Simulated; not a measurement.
All-electron atom: the gold ion Au3+ in [Kr] 4d10 4f14 5s1 5p6 5d8 6s1 (not the ground configuration). All-electron calculation, scalar-relativistic Kohn-Sham, PBE, spin-polarised, spherical densities, finite nucleus; open shells are filled with parallel spins first (spin-orbit coupling, left out, can overturn this in heavy ions); Fermi nuclear charge, rms radius 5.4371 fm. Program: a radial shooting solver on a logarithmic mesh with Libxc functionals.

Local quantities along the radius. ELF = 1/(1 + alpha^2) is the electron localisation function; alpha = (tau - tau_W)/tau_unif compares the Pauli kinetic energy density with that of the uniform gas (summed over spins). tau is taken from the large components.

r (bohr)    ELF    alpha
0.001547  0.999  0.02620
0.001786  0.999  0.02792
0.00208   0.999  0.03022
0.002402  0.999  0.03299
0.002796  0.999  0.03673
0.003229  0.998  0.04133
0.003759  0.998  0.04771
0.004342  0.997  0.05580
0.005054  0.995  0.06745
0.005837  0.993  0.08281
0.006795  0.989   0.1060
0.007848  0.981   0.1381
0.009136  0.966   0.1890
0.01055   0.935   0.2628
0.01228   0.872   0.3833
0.01419   0.764   0.5564
0.01638   0.610   0.7998
0.01907   0.448    1.109
0.02203   0.354    1.352
0.02564   0.337    1.403
0.02961   0.399    1.228
0.03448   0.526   0.9493
0.03982   0.650   0.7341
0.04635   0.728   0.6106
0.05353   0.737   0.5969
0.06232   0.667   0.7058
0.07197   0.526   0.9488
0.08378   0.382    1.273
0.09676   0.353    1.354
0.1126    0.461    1.082
0.1301    0.617   0.7884
0.1514    0.711   0.6374
0.1749    0.688   0.6735
0.2036    0.514   0.9728
0.2352    0.314    1.477
0.2738    0.305    1.508
0.3162    0.492    1.016
0.3651    0.669   0.7040
0.4251    0.719   0.6257
0.4909    0.658   0.7214
0.5715    0.491    1.019
0.66      0.333    1.416
0.7684    0.316    1.472
0.8874    0.447    1.113
1.033     0.589   0.8346
1.193     0.619   0.7845
1.389     0.560   0.8864
1.604     0.465    1.073
1.867     0.371    1.303
2.157     0.306    1.507
2.511     0.252    1.722
2.899     0.200    1.998
3.375     0.138    2.501
3.898     0.078    3.436
4.538     0.031    5.636
5.241     0.008    10.90
6.101     0.001    27.68

On this mesh the ELF has minima near r = 0.026, 0.097, 0.27, 0.77 bohr, which separate the shells, and maxima near 0.054 (0.74), 0.15 (0.71), 0.43 (0.72), 1.2 (0.62).

Run time: the calculation behind this took 0.37 s of wall time on one thread (processor not recorded).
